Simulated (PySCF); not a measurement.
The multiplicity was assumed; other spin states weren't computed. def2 core potentials replace the inner electrons of Mo. The geometry has C3h symmetry (within 0.05 Å) and had no frequency check at the DFT level, so a distortion to lower symmetry isn't ruled out.

Excitations are Tamm–Dancoff values on a coarser integration grid.

# C6H6MoS6 with the pieces (SMILES) [S-]C=C[S-] (charge 0, multiplicity 1)

Method: TPSSh-D3(BJ)/def2-SVPD // PBE-D3(BJ)/def2-SVP run with PySCF.

```yaml
HOMO: -6.03 eV
dipole_moment: 0.00 D
LUMO: -4.06 eV
HOMO–LUMO gap: 1.97 eV
S1 excitation (TDA): 1.85 eV
S1 oscillator strength: 0.000
brightest of the four lowest singlets (TDA): 2.26 eV
T1 excitation (TDA): 1.03 eV
S1–T1 gap (TDA): 0.82 eV
total_energy: -2689.0601 Ha
cost: around 2.6 core-hours (rough)
```

```xyz
19

Mo     0.0000     0.0001     0.0000
S      1.7819    -0.2436     1.5779
C      3.2292     0.0143     0.6838
C      3.2273     0.0139    -0.6927
S      1.7776    -0.2446    -1.5827
H      4.1645     0.1062     1.2612
H      4.1610     0.1055    -1.2727
S     -0.6761     1.6642     1.5805
C     -1.6255     2.7889     0.6894
C     -1.6275     2.7883    -0.6872
S     -0.6807     1.6628    -1.5800
H     -2.1714     3.5526     1.2685
H     -2.1752     3.5515    -1.2653
S     -1.0993    -1.4185     1.5823
C     -1.6009    -2.8025     0.6916
C     -1.6026    -2.8031    -0.6849
S     -1.1034    -1.4199    -1.5782
H     -1.9879    -3.6574     1.2712
H     -1.9912    -3.6586    -1.2627
```
Charge 0, spin multiplicity 1.
